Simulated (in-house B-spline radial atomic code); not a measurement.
Radial electron density of Md XXVII (Md26+), [Xe] 4f14 5d7. Level of theory: scalar-relativistic (X2C) PBE0, spin-polarised, spherical fractional occupations, exact exchange averaged over the configuration, Fermi nucleus of rms radius 5.89206 fm; calculated with an all-electron radial atomic-structure program (B-spline basis).

One-electron X2C: radii and densities carry no picture-change correction, so inner-shell <1/r> comes out high (for 1s by about 2 % at Z = 33, 5 % at 54, 10 % at 75, 30 % at 118) and <r> low.

Columns: r (bohr), 4πr²n(r) (electrons per bohr), bar.

```
0.000198    11.67 ###
0.000242    14.76 ###
0.000295    18.46 ####
 0.00036    22.93 #####
0.000439    28.29 ######
0.000536    34.73 #######
0.000654    42.34 #########
0.000797    51.23 ###########
0.000973    61.63 #############
 0.00119    73.63 ################
 0.00145     86.8 ###################
 0.00177    101.3 ######################
 0.00216    116.4 #########################
 0.00263    131.3 ############################
 0.00321    145.4 ###############################
 0.00392    156.9 ##################################
 0.00478    164.3 ###################################
 0.00583    166.4 ####################################
 0.00712    162.4 ###################################
 0.00869    153.1 #################################
  0.0106    141.3 ##############################
  0.0129    132.1 ############################
  0.0158    131.1 ############################
  0.0193      143 ###############################
  0.0235    165.9 ####################################
  0.0287    191.4 #########################################
   0.035    204.8 ############################################
  0.0427    196.8 ##########################################
  0.0521    174.1 #####################################
  0.0635    159.8 ##################################
  0.0775    171.4 #####################################
  0.0946    195.1 ##########################################
   0.115    194.1 ##########################################
   0.141    157.4 ##################################
   0.172    127.2 ###########################
    0.21    134.9 #############################
   0.256      148 ################################
   0.312    123.2 ##########################
   0.381    77.23 #################
   0.465    51.34 ###########
   0.567    43.44 #########
   0.692    30.88 #######
   0.845    13.89 ###
    1.03    3.638 #
    1.26   0.4886 
    1.53  0.03401 
    1.87 0.0008762 
    2.28 7.644e-06
```

On this grid the curve has 4 maxima, near 0.00583, 0.035, 0.0946, 0.256 bohr.

The 5d down radial function P(r) = rR(r), positive near the nucleus:

```csv
r (bohr),P
0.00392,0.00209
0.00583,0.005652
0.00869,0.01515
0.0129,0.03896
0.0193,0.09648
0.0287,0.2149
0.0427,0.4129
0.0635,0.6179
0.0946,0.562
0.141,-0.05771
0.21,-0.8274
0.312,-0.4996
0.465,0.939
0.692,1.443
1.03,0.602
1.53,0.06588
```

Time and hardware: the calculation behind this needed 0.81 s of wall time on one thread (processor not recorded).
